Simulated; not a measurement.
Reactions of C$_{3}$H$_{10}$Si$_{2}$ (`CC1([SiH3])C[SiH2]1`).

Computed with an electronic-structure code on PBE0-D4/def2-TZVP structures; ΔE is electronic, products minus reactants. CBS: MP2 limit from def2 TZ/QZ plus the TZ coupled-cluster correction, frozen cores. This one scheme is used for every species. Functionals use def2-TZVPP. Elements past krypton have def2 core potentials. For Sb outer-core shells are correlated without core-valence functions, which leaves a few kJ/mol of doubt a bond. One conformer a species, not always the lowest.

```csv
reaction,B2PLYP (kJ/mol),CCSD/CBS(def2) (kJ/mol),ωB97X-V (kJ/mol),PBE-D4 (kJ/mol)
`CC1([SiH3])C[SiH2]1` + H₂O → `CC1(O)C[SiH2]1` + SiH₄,81,94,80,81
`CC1([SiH3])C[SiH2]1` + `[SiH3]C1[SiH2]S1` → `[SiH3]C1([SiH3])[SiH2]S1` + `CC1C[SiH2]1`,-9,-9,-8,-9
`CC1([SiH3])C[SiH2]1` + H–F → `FC1([SiH3])C[SiH2]1` + CH₄,54,70,53,53
`CC1([SiH3])C[SiH2]1` + `[CH2]1[SiH2][SbH]1` → `[SiH3][SiH]1[CH2][SbH]1` + `CC1C[SiH2]1`,-9,-6,-7,-19
`CC1([SiH3])C[SiH2]1` → `[SiH3]CC1C[SiH2]1`,15,17,16,16
`CC1([SiH3])C[SiH2]1` + `OC(O)(O)O` → `OC(O)(O)O[SiH3]` + `CC1C[SiH2]1`,-77,-73,-73,-60
`CC1([SiH3])C[SiH2]1` + `OC(F)CF` → `OC(F)([SiH3])CF` + `CC1C[SiH2]1`,36,40,36,35
`CC1([SiH3])C[SiH2]1` → `C1C[SiH2][SiH2]C1`,-116,-122,-124,-123
```

Task: Give the CCSD(T)/CBS values in the same order. (An estimate is asked.)

Result: the program gave: 95, -10, 72, -6, 18, -70, 40, -119 kJ/mol.

Largest T1 diagnostic: 0.014, for `[SiH3][SiH]1[CH2][SbH]1`.

Wall times of runs on species here (2 to 15 atoms): PBE-D4/def2-TZVPP single point (18 runs), 0.2 to 4.8 s each; wB97X-V/def2-TZVPP single point (18 runs), 0.4 to 15 s each; PBE0-D4/def2-TZVP relaxation (18 runs), 0.76 to 48 s each; CCSD(T)/def2-TZVPP single point (18 runs), 0.25 s to 22 min each. They ran on 2 to 4 threads of various AMD EPYC, Arm Neoverse and Intel Xeon processors (where recorded). Some hosts were shared, so the times are rough. The program was a development build.
